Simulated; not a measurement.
One group Y is varied and pulled off as a radical: Y-Ge(OH)3. Isolated molecules, 0 K electronic values unless said otherwise. Each species was relaxed from one start; no search for lower structures was made at this level. Strings in code marks are SMILES.

Computed with PBE-D3(BJ)/def2-TZVP // B3LYP-D3(BJ)/def2-SVP.

```json
[
 {"species": "group removed as a radical (`[OH][Ge]([OH])[OH]`)", "HOMO (eV)": "–", "vertical ionisation energy (Delta-SCF) (eV)": "–", "HOMO–LUMO gap (eV)": "–"},
 {"species": "Y = methyl (`[CH3][Ge]([OH])([OH])[OH]`)", "HOMO (eV)": "-6.88", "vertical ionisation energy (Delta-SCF) (eV)": "9.93", "HOMO–LUMO gap (eV)": "6.16"},
 {"species": "Y = n-butyl (`CCC[CH2][Ge]([OH])([OH])[OH]`)", "HOMO (eV)": "-6.67", "vertical ionisation energy (Delta-SCF) (eV)": "9.26", "HOMO–LUMO gap (eV)": "5.98"},
 {"species": "Y = vinyl (`C=[CH][Ge]([OH])([OH])[OH]`)", "HOMO (eV)": "-6.90", "vertical ionisation energy (Delta-SCF) (eV)": "9.72", "HOMO–LUMO gap (eV)": "5.16"},
 {"species": "Y = allyl (`[OH][Ge]([CH2]C=C)([OH])[OH]`)", "HOMO (eV)": "-6.17", "vertical ionisation energy (Delta-SCF) (eV)": "8.93", "HOMO–LUMO gap (eV)": "5.06"},
 {"species": "Y = trifluoromethyl (`[OH][Ge]([OH])([OH])[C](F)(F)F`)", "HOMO (eV)": "-7.38", "vertical ionisation energy (Delta-SCF) (eV)": "10.34", "HOMO–LUMO gap (eV)": "6.10"}
]
```
